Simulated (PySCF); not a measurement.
Cost against size for one kind of job: PySCF, GIAO PBE0/pcSseg-1 NMR shielding, non-relativistic, gas phase; work: shieldings, charges and field gradients. Hardware: Arm Neoverse V1, one thread (shared host). Times come from a shared host and carry two figures at best.

| species (SMILES) | atoms | electrons | basis functions | SCF cycles | wall time |
| --- | --- | --- | --- | --- | --- |
| C/C=C\[CH2][AlH2-][NH3+] | 18 | 56 | 169 | 14 | 22 s |
| CCC[N](C)[AlH2] | 18 | 56 | 169 | 12 | 22 s |
| C=CC[N@@H+](C)[AlH3-] | 18 | 56 | 169 | 12 | 20 s |
| O=CN[SiH2]C#[C][GeH3] | 14 | 86 | 185 | 14 | 30 s |
| CSc1ccccc1F | 16 | 74 | 195 | 14 | ? |
| c1csc(-c2ccoc2)c1 | 16 | 78 | 207 | 14 | 35 s |
| COCCOCCOC | 23 | 74 | 223 | 13 | 46 s |

Q: Estimate the withheld figures.

A: `CSc1ccccc1F`: 27 s.

Q: Which species took longest, and how many times the shortest run?

A: `COCCOCCOC`, at 46 s: about 2.3 times the shortest (20 s).
